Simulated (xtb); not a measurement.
xtb input (GFN-FF):

```bash
xtb mol.xyz --gfnff --opt tight --chrg 0 --uhf 0
```
mol.xyz:
```
5

F      0.07934602    -0.09680846     2.21894167
Ge     0.01722234    -0.02101262     0.48162918
I      2.18081538    -0.99118306    -0.34446648
I     -1.97236541    -1.38613964    -0.21318622
I     -0.23232222     2.40644874    -0.10994370
```

Output:

```
           -------------------------------------------------
          |                Calculation Setup                |
           -------------------------------------------------

          ==================== Thresholds ====================
          CN  :   150.00000
          rep :   500.00000
          disp:  2500.00000
          HB1 :   250.00000
          HB2 :   450.00000

          Pauling EN used:
          Z : 9  EN :  3.98
          Z :32  EN :  2.01
          Z :53  EN :  2.66
          electric field strengths (au): 0.000

           -------------------------------------------------
          |           Force Field Initialization            |
           -------------------------------------------------

          distances ...
          ----------------------------------------
          generating topology and atomic info file ...
          pair mat ...
          computing topology distances matrix with Floyd-Warshall algo ...
          making topology EEQ charges ...
          #fragments for EEQ constrain: 1
          ----------------------------------------
          generating topology and atomic info file ...
          pair mat ...
          computing topology distances matrix with Floyd-Warshall algo ...
          making topology EEQ charges ...
          #fragments for EEQ constrain: 1
          rings ...
          # BATM   0
          # H in HB   0

  atom   neighbors  erfCN metchar sp-hybrid imet pi  qest     coordinates
    1  F       1    0.98   0.00         0    0    0  -0.308    0.149942   -0.182941    4.193192
    2  Ge      4    3.48   0.01         3    0    0   0.293    0.032546   -0.039708    0.910147
    3  I       1    1.02   0.00         0    0    0   0.005    4.121144   -1.873065   -0.650947
    4  I       1    1.02   0.00         0    0    0   0.005   -3.727230   -2.619424   -0.402864
    5  I       1    1.02   0.00         0    0    0   0.005   -0.439025    4.547529   -0.207763

          #atoms :   5
          #bonds :   4
          #angl  :   6
          #tors  :   0
          #nmol  :   1
          #optfrag :   1
           -------------------------------------------------
          |                   G F N - F F                   |
          |          A general generic force-field          |
          |                  Version 1.0.3                  |
           -------------------------------------------------
          Number of HB bonds (bound hydrogen)     0
          Number of HB bonds (unbound hydrogen)   0
          Number of XB bonds                      0

[...]
------------------------------------------------------------------------
 total energy gain   :        -0.0010018 Eh       -0.6286 kcal/mol
 total RMSD          :         0.1154727 a0        0.0611 Å
 total power (kW/mol):        -0.3757423 (step)-1799.7991 (real)
------------------------------------------------------------------------

 ANCopt (total)                0 d,  0 h,  0 min,  0.001 sec
 optimizer setup                ...        0 min,  0.001 sec ( 35.312%)
 model hessian                  ...        0 min,  0.000 sec (  7.653%)
 ANC generation                 ...        0 min,  0.000 sec (  7.426%)
 coordinate transformation      ...        0 min,  0.000 sec (  1.626%)
 single point calculation       ...        0 min,  0.000 sec ( 13.407%)
 optimization log               ...        0 min,  0.000 sec (  9.142%)
 hessian update                 ...        0 min,  0.000 sec (  0.794%)
 rational function              ...        0 min,  0.000 sec ( 11.006%)

================
 final structure:
================
5
 xtb: 6.7.1
F            0.07682264139993       -0.09372972075886        2.14837415826127
Ge           0.01593463126078       -0.01944170998765        0.44562128577452
I            2.23064431546730       -1.01493805593555       -0.31164650697533
I           -2.01467598036900       -1.41865679095216       -0.17745372595730
I           -0.23602949775900        2.45807123763422       -0.07192076110316

 Bond Distances (Angstroems)
 ---------------------------
F1-Ge2=1.7055        Ge2-F1=1.7055        Ge2-I3=2.5435        Ge2-I4=2.5435        Ge2-I5=2.5435        I3-Ge2=2.5435
I4-Ge2=2.5435        I5-Ge2=2.5435
 Ge F  Rav=1.7055 sigma=0.0000  Rmin=1.7055  Rmax=1.7055     1
 I  Ge Rav=2.5435 sigma=0.0000  Rmin=2.5435  Rmax=2.5435     3

 selected bond angles (degree)
 --------------------
I3-Ge2-F1=104.43               I4-Ge2-F1=104.43               I4-Ge2-I3=114.01               I5-Ge2-F1=104.43
I5-Ge2-I3=114.01               I5-Ge2-I4=114.01

 selected dihedral angles (degree)
 ---------------------------------

           -------------------------------------------------
          |                Final Singlepoint                |
           -------------------------------------------------
         :::::::::::::::::::::::::::::::::::::::::::::::::::::
         ::                     SUMMARY                     ::
         :::::::::::::::::::::::::::::::::::::::::::::::::::::
         :: total energy              -0.184515695747 Eh    ::
         :: gradient norm              0.000017095727 Eh/a0 ::
         ::.................................................::
         :: bond energy               -0.178188462045 Eh    ::
         :: angle energy               0.002307860992 Eh    ::
         :: torsion energy             0.000000000000 Eh    ::
         :: repulsion energy           0.031998053222 Eh    ::
         :: electrostat energy        -0.035922694501 Eh    ::
         :: dispersion energy         -0.004710453416 Eh    ::
         :: HB energy                  0.000000000000 Eh    ::
         :: XB energy                  0.000000000000 Eh    ::
         :: bonded atm energy          0.000000000000 Eh    ::
         :: external energy            0.000000000000 Eh    ::
         :: add. restraining           0.000000000000 Eh    ::
         :: total charge              -0.000000000000 e     ::
         :::::::::::::::::::::::::::::::::::::::::::::::::::::

           -------------------------------------------------
          |                Property Printout                |
           -------------------------------------------------

molecular dipole:
                 x           y           z       tot (Debye)
 q only:       -0.035       0.043      -0.979       2.491
           -------------------------------------------------
          |                Geometry Summary                 |
           -------------------------------------------------

      molecular mass/u    :      472.3393690
   center of mass at/Å    :        0.0001502      -0.0001832       0.0042003
  moments of inertia/u·Å² :        0.1270851E+04   0.1270851E+04   0.2310137E+04
rotational constants/cm⁻¹ :        0.1326484E-01   0.1326484E-01   0.7297245E-02

 * 4 selected distances

     #   Z          #   Z                                           value/Å
     1   9 F        2  32 Ge                                      1.7054600 (min)
     2  32 Ge       3  53 I                                       2.5435030 (max)
     2  32 Ge       4  53 I                                       2.5435027
     2  32 Ge       5  53 I                                       2.5435030

 * 2 distinct bonds (by element types)

   Z      Z             #   av. dist./Å        max./Å        min./Å
   9 F   32 Ge          1     1.7054600     1.7054600     1.7054600
  32 Ge  53 I           3     2.5435029     2.5435030     2.5435027

optimized geometry written to: xtbopt.xyz

           -------------------------------------------------
          | TOTAL ENERGY               -0.184515695747 Eh   |
          | GRADIENT NORM               0.000017095727 Eh/α |
           -------------------------------------------------
########################################################################
[WARNING] Runtime exception occurred
-1- gfnff_setup: Could not read topology file.
########################################################################

------------------------------------------------------------------------
Note: The following floating-point exceptions are signalling: IEEE_UNDERFLOW_FLAG IEEE_DENORMAL
normal termination of xtb
------------------------------------------------------------------------
 total:
 SCF:
 ANC optimizer:
```
